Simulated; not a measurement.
Reactions of C₂H₆AlNO (`[CH3][AlH][C](=N)O`).

Computed with an electronic-structure code on PBE0-D4/def2-TZVP structures; ΔE is electronic, products minus reactants. CBS: MP2 limit from def2 TZ/QZ plus the TZ coupled-cluster correction, frozen cores. This one scheme is used for every species. Functionals use def2-TZVPP. B3LYP here is the variant with VWN-RPA as its local correlation; programs differ in this. def2 core potentials past Kr. For Ge, In, Sc outer-core shells are correlated without core-valence functions, which leaves a few kJ/mol of doubt a bond. Scalar relativity is left out up to krypton. One conformer a species, not always the lowest.

```
                                                                             reaction  B3LYP-D4 (kcal/mol)  MP2/CBS(def2) (kcal/mol)
                           `[CH3][AlH][C](=N)O` + `C=N` → `C=NC(=N)O` + `[CH3][AlH2]`                  4.2                       5.5
                              `[CH3][AlH][C](=N)O` + `BO` → `B[O][AlH][CH3]` + `N=CO`                -35.4                     -35.1
              `[CH3][AlH][C](=N)O` + `[OH][InH2]` → `N=C(O)[O][InH2]` + `[CH3][AlH2]`                  2.4                       4.6
                  `[CH3][AlH][C](=N)O` + `[SH][GeH]` → `C[S][GeH]` + `N=[C](O)[AlH2]`                 10.8                      10.3
                  `[CH3][AlH][C](=N)O` + `C[SiH2]O` → `[CH3][AlH][O][SiH2]C` + `N=CO`                -41.1                     -40.8
`[CH3][AlH][C](=N)O` + `[OH][Sc]([Cl])[Cl]` → `C[O][Sc]([Cl])[Cl]` + `N=[C](O)[AlH2]`                 20.1                      23.5
                           `[CH3][AlH][C](=N)O` + `CBN` → `CB[NH][AlH][CH3]` + `N=CO`                -19.3                     -20.3
                             `[CH3][AlH][C](=N)O` + CH₃SH → `[CH3][AlH][S]C` + `N=CO`                -27.5                     -28.9
```

Question: Give the CCSD(T)/CBS values in the same order. (Best estimate.)

Answer: the program gave: 5.5, -34.4, 3.8, 10.8, -40.2, 21.9, -19.6, -27.8 kcal/mol.

Largest T1 diagnostic: 0.017, for `[OH][InH2]`.

Wall-clock times of runs on species here (4 to 14 atoms): PBE0-D4/def2-TZVPP single point (20 runs), 0.35 to 4.5 s each on 2 to 4 threads; B3LYP-D4/def2-TZVPP single point (20 runs), 0.5 to 7 s each on 2 to 4 threads; CCSD(T)/def2-TZVPP single point (20 runs), 1.4 s to 4.2 min each on 2 to 4 threads, plus one NVIDIA H100 GPU for one of the runs; PBE0-D4/def2-TZVP vibrational analysis (18 runs), 7.5 s to 4.1 min each on 2 to 4 threads, plus one NVIDIA H100 GPU for one of the runs. They ran on various AMD EPYC, Arm Neoverse and Intel Xeon processors (where recorded). Some hosts and some GPUs were shared, and the program was a development build.
